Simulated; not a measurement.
`CO[SiH2]CS` + `C[N](C)[Cd][SH]` → `C[S][Cd][N](C)C` + `O[SiH2]CS`  (substitution at a C–O bond)

Program: an electronic-structure code. Geometries: PBE0-D4/def2-TZVP. ΔE: electronic, gas phase. CCSD(T)/CBS is the MP2 limit (def2-TZVPP, def2-QZVPP) plus CCSD(T) − MP2 in def2-TZVPP, frozen cores. DFT in def2-TZVPP. B3LYP here is the variant with VWN-RPA as its local correlation; programs differ in this. def2 core potentials past Kr. For Cd outer-core shells are correlated without core-valence functions, which leaves a few kJ/mol of doubt a bond. Each species was taken in one conformer, which may not be the lowest.

Task: Is it downhill or uphill in electronic energy at CCSD(T)/CBS, and by how much? (Best estimate.)

Result: Computed: Downhill: ΔE = -7.6 kcal/mol.

Task: What do these levels give: PBE-D4, r2SCAN-D4, B2PLYP, B3LYP, CCSD/def2-TZVPP, HF/CBS(def2)? (Estimate.)

Result: the program gave: PBE-D4 -8.1, r2SCAN-D4 -7.5, B2PLYP -6.7, B3LYP -6.0, CCSD/def2-TZVPP -5.9, HF/CBS(def2) -3.1 kcal/mol.

Largest T1 diagnostic among the species: 0.014.

In def2-TZVPP, CCSD(T) changes the Hartree–Fock value by −3.4 kcal/mol (the triples alone add −0.7 kcal/mol) and MP2 changes it by −5.1 kcal/mol.

Wall-clock times of runs on species here: PBE0-D4/def2-TZVP vibrational analysis (3 runs), 2.3 to 3.5 min each. They ran on 2 to 4 threads of AMD EPYC 7B13 (where recorded), plus one NVIDIA H100 GPU for one of the runs. Some shared hosts and GPUs; development build.
